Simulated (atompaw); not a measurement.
## Cutoff test, ruthenium, PAW (atompaw)

* Element: Ru (Z = 44)
* Generator: atompaw 4.2.0.5
* Type: PAW
* Functional: PBE
* Relativity: non-relativistic
* Frozen core: [Ar] 3d10 4s2
* Valence charge: 14
* Reference configuration: 4p6 4d7 5s1 5p0
* Partial waves: 5s (bound): rc 2.50 bohr; 5s channel at 0.5 Ry: rc 2.50 bohr; 4p (bound): rc 1.45 bohr; 5p (bound, empty): rc 2.50 bohr; 4d (bound): rc 2.50 bohr; 4d channel at 3 Ry: rc 1.30 bohr
* Local potential: bessel scheme, radius 2.45 bohr
* Core correction: smooth core density matched at 2.40 bohr
* Augmentation charge: gaussian compensation charge, radius 2.50 bohr; PAW radius 2.50 bohr; waves and projectors: custom rrkj gramschmidtortho

The pseudo-atom Hamiltonian at the reference potential is diagonalised in spherical Bessel functions j_l(qr) that vanish at 20 bohr, with q² up to the cutoff. All-electron valence levels (Ry): 5s -0.2865, 4p -3.3272, 5p -0.0673, 4d -0.4061.

Question: How do the lowest levels (Ry) of each channel move with the cutoff, and are there ghosts?

Answer:

| cutoff (Ry) | s #1 | s #2 | p #1 | p #2 | p #3 | d #1 | d #2 | f #1 | Σ f·Δε (mRy) |
| --- | --- | --- | --- | --- | --- | --- | --- | --- | --- |
| 8 | -0.2864 | 0.0082 | -0.0672 | 0.0518 | 0.1745 | -0.3081 | 0.0566 | 0.1062 | 20245.8 |
| 12 | -0.2865 | 0.0082 | -1.8829 | -0.0672 | 0.0518 | -0.3955 | 0.0557 | 0.1062 | 8739.5 |
| 21 | -0.2865 | 0.0082 | -3.1806 | -0.0672 | 0.0517 | -0.4058 | 0.0555 | 0.1062 | 881.4 |
| 30 | -0.2865 | 0.0082 | -3.3162 | -0.0672 | 0.0517 | -0.4061 | 0.0554 | 0.1062 | 65.8 |
| 40 | -0.2865 | 0.0082 | -3.3263 | -0.0672 | 0.0517 | -0.4061 | 0.0554 | 0.1062 | 4.9 |
| 50 | -0.2865 | 0.0082 | -3.3266 | -0.0672 | 0.0517 | -0.4061 | 0.0554 | 0.1062 | 3.5 |
| 70 | -0.2865 | 0.0082 | -3.3270 | -0.0672 | 0.0517 | -0.4061 | 0.0554 | 0.1062 | 0.7 |
| 90 | -0.2865 | 0.0082 | -3.3271 | -0.0672 | 0.0517 | -0.4061 | 0.0554 | 0.1062 | 0.4 |
| 400 | -0.2865 | 0.0082 | -3.3271 | -0.0672 | 0.0517 | -0.4061 | 0.0554 | 0.1062 | 0.0 |

Result: no extra level below or beside the all-electron valence levels (s, p, d, f tested); 10 mRy is reached at 40 Ry and 1 mRy at 70 Ry.

Time and hardware: the atompaw run behind this took 0.83 s of wall time on one thread (processor not recorded).
